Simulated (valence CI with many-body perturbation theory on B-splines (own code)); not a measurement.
Ts CXII: calculated level list

Computed by configuration interaction combined with many-body perturbation theory (CI+MBPT): four valence electrons over a frozen Dirac-Fock core [He], radial functions for each j: 9 s, 9 p, 8 d, 6 f, 3 g, 1 h, with the one-electron correlation potential Σ1 (screened to all orders), the two-electron term Σ2, the three-electron term Σ3, Breit, model QED; selected single and double excitations, second order for the rest, scaled by the run's own slope (own B-spline code, finite nucleus).

The last digits are not significant, and no measured levels were compared; by estimate large intervals hold to a few tenths of a per cent, small ones and those within an open d or f shell to about a per cent. The start configuration was taken from a lighter ion of the sequence.

Levels 1 to 35 of 35, with energies above the lowest level, (2s^2 2p1/2^2) J=0. "Leading %" is the weight of the configuration and term that name the level; weights of strongly mixed levels are sums over their largest components and can fall short, so below about 35 % the name and the second component can differ from the true leading terms, or belong to a minority configuration. In the jj column 3d3/2^4 stands for four electrons in 3d with j = 3/2.

```csv
No.,Configuration,Term,J,E (Ry),Leading %,Second component,g,Leading jj
1,2s²2p²,³P,0,0.0,67,33 % 2s²2p² ¹S,,2s^2 2p1/2^2 (100 %)
2,2s²2p²,³P,1,1064.8,100,,1.422,2s^2 2p1/2 2p3/2 (100 %)
3,2s²2p²,¹D,2,1065.2,66,34 % 2s²2p² ³P,1.056,2s^2 2p1/2 2p3/2 (100 %)
4,2s2p³,³P°,2,1098.9,50,23 % 2s2p³ ⁵S°,1.396,2s 2p1/2^2 2p3/2 (100 %)
5,2s2p³,¹P°,1,1112.2,33,28 % 2s2p³ ³D°,1.083,2s 2p1/2^2 2p3/2 (100 %)
6,2s²2p²,³P,2,2143.0,65,33 % 2s²2p² ¹D,1.237,2s^2 2p3/2^2 (98 %)
7,2s²2p²,¹S,0,2152.6,66,33 % 2s²2p² ³P,,2s^2 2p3/2^2 (98 %)
8,2s2p³,⁵S°,2,2163.9,52,44 % 2s2p³ ³D°,1.494,2s 2p1/2 2p3/2^2 (100 %)
9,2s2p³,³D°,3,2166.0,100,,1.217,2s 2p1/2 2p3/2^2 (100 %)
10,2s2p³,³P°,0,2179.5,100,,,2s 2p1/2 2p3/2^2 (100 %)
11,2s2p³,¹D°,2,2181.7,74,22 % 2s2p³ ³D°,0.972,2s 2p1/2 2p3/2^2 (100 %)
12,2s2p³,³P°,1,2182.1,48,23 % 2s2p³ ¹P°,1.200,2s 2p1/2 2p3/2^2 (100 %)
13,2s2p³,³S°,1,2182.2,40,31 % 2s2p³ ³D°,1.245,2s 2p1/2 2p3/2^2 (100 %)
14,2p⁴,³P,2,2218.6,66,33 % 2p⁴ ¹D,1.240,2p1/2^2 2p3/2^2 (98 %)
15,2p⁴,¹S,0,2228.3,65,33 % 2p⁴ ³P,,2p1/2^2 2p3/2^2 (98 %)
16,2s²2p3s,³P°,0,2575.8,99,,,2s^2 2p1/2 3s (99 %)
17,2s²2p3s,³P°,1,2575.8,67,33 % 2s²2p3s ¹P°,1.222,2s^2 2p1/2 3s (100 %)
18,2s²2p3p,³D,1,2583.9,74,22 % 2s²2p3p ¹P,0.553,2s^2 2p1/2 3p1/2 (100 %)
19,2s²2p3p,³P,0,2594.3,64,32 % 2s²2p3p ¹S,,2s^2 2p1/2 3p1/2 (96 %)
20,2s2p²3s,⁵P,1,2608.0,38,33 % 2s2p²3s ³S,1.898,2s 2p1/2^2 3s (100 %)
21,2s2p²3s,³P,0,2616.0,64,32 % 2s2p²3s ¹S,,2s 2p1/2^2 3s (96 %)
22,2s2p²3p,³P°,1,2618.1,33,19 % 2s2p²3p ⁵D°,1.230,2s 2p1/2^2 3p1/2 (100 %)
23,2s2p²3p,³P°,0,2619.1,55,38 % 2s2p²3p ⁵D°,,2s 2p1/2^2 3p1/2 (99 %)
24,2s²2p3p,³D,2,2902.4,50,33 % 2s²2p3p ¹D,1.095,2s^2 2p1/2 3p3/2 (100 %)
25,2s²2p3p,³P,1,2902.8,50,30 % 2s²2p3p ³S,1.488,2s^2 2p1/2 3p3/2 (100 %)
26,2s²2p3d,³F°,2,2910.9,75,20 % 2s²2p3d ¹D°,0.693,2s^2 2p1/2 3d3/2 (100 %)
27,2s²2p3d,³D°,1,2912.7,50,33 % 2s²2p3d ¹P°,0.821,2s^2 2p1/2 3d3/2 (100 %)
28,2s2p²3p,³P°,2,2934.8,38,17 % 2s2p²3p ⁵P°,1.434,2s 2p1/2^2 3p3/2 (100 %)
29,2s2p²3p,³D°,1,2936.3,28,22 % 2s2p²3p ¹P°,1.148,2s 2p1/2^2 3p3/2 (100 %)
30,2s2p²3d,³D,2,2943.4,30,16 % 2s2p²3d ³F,1.035,2s 2p1/2^2 3d3/2 (100 %)
31,2s2p²3d,³D,1,2943.5,50,32 % 2s2p²3d ⁵F,0.481,2s 2p1/2^2 3d3/2 (100 %)
32,2s²2p3d,³F°,3,2971.7,45,33 % 2s²2p3d ¹F°,1.052,2s^2 2p1/2 3d5/2 (100 %)
33,2s²2p3d,³P°,2,2971.7,48,36 % 2s²2p3d ³D°,1.271,2s^2 2p1/2 3d5/2 (100 %)
34,2s2p²3d,³D,3,3002.9,40,15 % 2s2p²3d ⁵D,1.278,2s 2p1/2^2 3d5/2 (100 %)
35,2s2p²3d,³D,2,3004.7,27,23 % 2s2p²3d ³F,1.043,2s 2p1/2^2 3d5/2 (100 %)
```

Where two levels of one J and parity lie close, their mixing, g and order are uncertain.

The ionisation energy to 2s²2p ²P°1/2 of the next ion comes out as 59798 eV. All 35 levels together are meant to be complete up to 3061.3 Ry.

Run time: the run behind this needed 16 s on one thread of Arm Neoverse V1. The host was shared with other jobs.
